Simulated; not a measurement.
`CN[SiH](Cl)Cl`, charge 0, multiplicity 1.

Give a relaxed structure at PBE0-D4/def2-TZVP. (Best estimate.)

The calculation gave: 
```xyz
10

C    -0.951    1.069   -0.213
N    -0.351   -0.218   -0.508
Si    1.049   -0.777    0.254
Cl    0.834   -1.126    2.271
Cl    1.567   -2.541   -0.634
H    -1.693    1.022    0.591
H    -0.174    1.773    0.095
H    -1.428    1.485   -1.104
H    -0.989   -0.899   -0.890
H     2.136    0.211    0.138
```
This is one stationary point; other conformers may exist.

Wall time of a run on this molecule: PBE0-D4/def2-TZVP vibrational analysis, 2.3 min. It ran on 4 threads of Intel Xeon Platinum 8488C. Shared host; development build.
